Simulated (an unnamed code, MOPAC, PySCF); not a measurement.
Species: 3-methylpyridine, C$_{6}$H$_{7}$N, net charge 0, singlet state. SMILES: c1ncc(C)cc1
Geometry: optimised at B3LYP-D3(BJ)/def2-TZVP (unnamed code).

Quantity: size of the dipole moment, in D. Conventions: LANL2DZ all-electron up to Ne; dispersion terms only where a functional's name holds one; 6-311+G** with 5d; non-relativistic; six Cartesian d functions in 6-31G* and its kin unless marked 5d; spin-orbit terms left out. Ab initio and DFT rows: single points at B3LYP-D3(BJ) geometries (unnamed code). Semi-empirical rows: dipoles at the shared geometry.

| level | program | size of the dipole moment (D) |
|---|---|---|
| MNDO | MOPAC | 1.96 |
| PBE/STO-3G | unnamed code | 2.21 |
| PBE/def2-SVP | unnamed code | 2.37 |
| PBE/6-311+G** | unnamed code | 2.60 |
| B3LYP/LANL2DZ | unnamed code | 2.98 |
| B3LYP/cc-pVDZ | unnamed code | 2.29 |
| B3LYP/6-311+G** | unnamed code | 2.63 |
| M06-2X/6-311+G** | PySCF | 2.62 |
| B3PW91/6-31G* (5d) | PySCF | 2.44 |

No value to compare with is used here. The 9 habitual levels span 1.96 (MNDO) to 2.98 D (B3LYP/LANL2DZ).

The levels are drawn from those run, B3LYP/6-31G* more often than the rest, none by its result; left out are runs that failed, that the program found above a lower state of the same kind, or whose <S^2> lies over 0.5 above the pure value.
